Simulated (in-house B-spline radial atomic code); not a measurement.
Orbital energies and mean radii along the 55-electron series, configuration [Kr] 4d10 4f9. The effective charge is n√(-2ε), a non-relativistic measure. Computed with a B-spline radial code for spherical atoms: Dirac-Hartree-Fock, average of the configuration, finite nuclei.

| ion | Z | energy of 3d5/2 (Eh) | mean radius of 3d5/2 (bohr) | energy of 4f5/2 (Eh) | mean radius of 4f5/2 (bohr) | energy of 4p3/2 (Eh) | mean radius of 4p3/2 (bohr) | effective charge of 3d5/2 |
| --- | --- | --- | --- | --- | --- | --- | --- | --- |
| W19+ | 74 | -85.911 | 0.1839 | -18.668 | 0.49863 | -33.47 | 0.47383 | 39.324 |
| Re20+ | 75 | -90.215 | 0.18076 | -20.413 | 0.48264 | -35.678 | 0.46393 | 40.297 |
| Os21+ | 76 | -94.634 | 0.17772 | -22.224 | 0.4678 | -37.955 | 0.45439 | 41.272 |
| Ir22+ | 77 | -99.167 | 0.17478 | -24.102 | 0.45397 | -40.302 | 0.44521 | 42.249 |
| Pt23+ | 78 | -103.81 | 0.17193 | -26.047 | 0.44103 | -42.719 | 0.43637 | 43.228 |
| Au24+ | 79 | -108.57 | 0.16918 | -28.057 | 0.42891 | -45.205 | 0.42784 | 44.208 |
| Hg25+ | 80 | -113.45 | 0.1665 | -30.133 | 0.41751 | -47.76 | 0.41962 | 45.189 |
| Tl26+ | 81 | -118.43 | 0.16391 | -32.274 | 0.40676 | -50.384 | 0.41168 | 46.172 |
| Pb27+ | 82 | -123.53 | 0.16139 | -34.481 | 0.39661 | -53.077 | 0.40403 | 47.155 |
| Bi28+ | 83 | -128.74 | 0.15894 | -36.753 | 0.387 | -55.839 | 0.39663 | 48.139 |
| Po29+ | 84 | -134.07 | 0.15657 | -39.09 | 0.37789 | -58.67 | 0.38948 | 49.124 |
| At30+ | 85 | -139.5 | 0.15426 | -41.491 | 0.36923 | -61.57 | 0.38257 | 50.11 |
| Rn31+ | 86 | -145.05 | 0.15202 | -43.958 | 0.36099 | -64.539 | 0.37588 | 51.097 |
| Fr32+ | 87 | -150.71 | 0.14984 | -46.489 | 0.35314 | -67.577 | 0.36941 | 52.084 |
| Ra33+ | 88 | -156.48 | 0.14772 | -49.084 | 0.34564 | -70.684 | 0.36315 | 53.072 |
| Ac34+ | 89 | -162.36 | 0.14566 | -51.745 | 0.33848 | -73.861 | 0.35708 | 54.06 |

(1) How does the screening of 3d5/2 change?

## Answers

(1) Z less the effective charge goes from 34.68 at Z = 74 to 34.94 at Z = 89; as the effective charge is taken from the energy by the non-relativistic formula, relativistic binding enters this too.

Run times: 16 timed runs behind this needed 0.47 to 1.5 s of wall time each (median 0.95 s), on one thread (processor not recorded).
